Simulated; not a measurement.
Mo(SeMe2)(CO)5 (C₇H₆MoO₅Se). Charge 0, multiplicity 1. Geometry r2SCAN-D4/def2-SVP; atoms count from 1.

```xyz
20

Mo   -0.197   -0.374    1.222
Se    0.795   -0.580   -1.252
C     1.636    1.149   -1.601
C    -0.738   -0.315   -2.433
H     0.936    1.960   -1.360
H     1.944    1.195   -2.655
H     2.518    1.213   -0.951
H    -1.284    0.591   -2.139
H    -0.386   -0.243   -3.472
H    -1.385   -1.194   -2.319
C    -0.924   -0.235    3.066
O    -1.346   -0.151    4.138
C     0.720   -2.136    1.722
O     1.225   -3.125    2.027
C    -1.101    1.375    0.694
O    -1.608    2.363    0.380
C    -1.862   -1.409    0.647
O    -2.808   -1.990    0.332
C     1.466    0.658    1.807
O     2.399    1.245    2.147
```

In the def2 sets Mo takes a core potential; there is no spin–orbit coupling. Single mean-field runs in def2-TZVP are fitted with def2-universal-jkfit.

**Question.** Estimate the Mulliken populations from the PBE0/def2-TZVP orbitals of the program.

**Answer.** 
```
atom  charge (e)  d electrons
 Mo1        0.01         4.99
 Se2        0.16            –
  C3       -0.43            –
  C4       -0.43            –
  H5        0.16            –
  H6        0.16            –
  H7        0.17            –
  H8        0.16            –
  H9        0.16            –
 H10        0.17            –
 C11        0.06            –
 O12       -0.13            –
 C13        0.08            –
 O14       -0.10            –
 C15        0.03            –
 O16       -0.11            –
 C17        0.05            –
 O18       -0.10            –
 C19        0.05            –
 O20       -0.10            –
```
Mulliken values depend strongly on the basis.

**Question.** And the Mayer bond orders between heavy atoms (over 0.3)?

**Answer.** Mo1–Se2 0.64 (2.67 Å); Mo1–C11 1.13 (1.99 Å); Mo1–C13 0.97 (2.05 Å); Mo1–C15 0.99 (2.04 Å); Mo1–C17 0.98 (2.04 Å); Mo1–C19 0.98 (2.04 Å); Se2–C3 0.99 (1.95 Å); Se2–C4 0.99 (1.95 Å); C11–O12 2.22 (1.16 Å); C13–O14 2.26 (1.15 Å); C15–O16 2.22 (1.15 Å); C17–O18 2.24 (1.15 Å); C19–O20 2.24 (1.15 Å).
